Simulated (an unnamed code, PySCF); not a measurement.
Ligands exchanged one at a time, Al Br-OH. Gas-phase values, no solvent. One relaxed conformer stands for each flexible species; it need not be the lowest. Strings in code marks are SMILES.

Quantity: vertical ionisation energy (energy after one electron is removed minus that of the parent at the parent's geometry), in eV.

Level 1: frozen-core MP2/cc-pVTZ // PBE0-D4/def2-TZVP (unnamed code)
Level 2: B3LYP/6-31G* // PBE0-D4/def2-TZVP (PySCF)
Level 3: minus the HOMO energy of HF/3-21G // PBE0-D4/def2-TZVP (PySCF)
Level 4: HF/cc-pVTZ // PBE0-D4/def2-TZVP (unnamed code)

```json
[
 {"species": "`[OH][Al]([OH])[OH]`", "level 2": "10.96", "level 3": "12.64", "level 4": "10.57"},
 {"species": "`[OH][Al]([OH])[Br]` (H–O–Al–Br torsion 0°, Br–Al–O–H torsion -180°)", "level 2": "10.82", "level 3": "11.35", "level 4": "10.27"}
]
```

Task: What does level 1 give for each?

Result: 
- `[OH][Al]([OH])[OH]`: 12.35
- `[OH][Al]([OH])[Br]` (H–O–Al–Br torsion 0°, Br–Al–O–H torsion -180°): 11.25
